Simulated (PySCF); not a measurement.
Ga(Me)2(NHMe), SMILES C[NH][Ga]([CH3])[CH3] (C₃H₁₀GaN) (GFN2-xTB optimised geometry):

```
15

Ga    -0.697    -0.116     0.000
C     -1.562     1.725     0.000
H     -2.185     1.860    -0.888
H     -0.807     2.514     0.015
H     -2.208     1.849     0.873
C     -1.618    -1.933     0.001
H     -1.334    -2.514    -0.880
H     -2.704    -1.818    -0.002
H     -1.338    -2.510     0.885
N      1.142    -0.116     0.000
C      2.060    -1.250    -0.003
H      1.661     0.756     0.002
H      2.702    -1.254     0.886
H      2.704    -1.247    -0.889
H      1.476    -2.172    -0.006
```

Computed with PySCF with PBE0/def2-TZVP.

Task: What are the frontier orbital energies and the dipole moment?

Result: HOMO-2 -8.45 eV, HOMO-1 -7.50 eV, HOMO -6.36 eV, LUMO 0.03 eV, LUMO+1 0.49 eV; dipole moment 0.35 D.

On the same geometry PBE/def2-TZVP run with PySCF gives HOMO-2 -7.13 eV, HOMO-1 -6.29 eV, HOMO -5.10 eV, LUMO -0.75 eV, LUMO+1 -0.31 eV; dipole moment 0.48 D.

Meta-Löwdin charges at PBE0/def2-TZVP: Ga1 0.60, C2 -0.57, H3 0.13, H4 0.12, H5 0.13, C6 -0.58, H7 0.13, H8 0.13, H9 0.13, N10 -0.51, C11 -0.23, H12 0.22, H13 0.10, H14 0.10, H15 0.11.
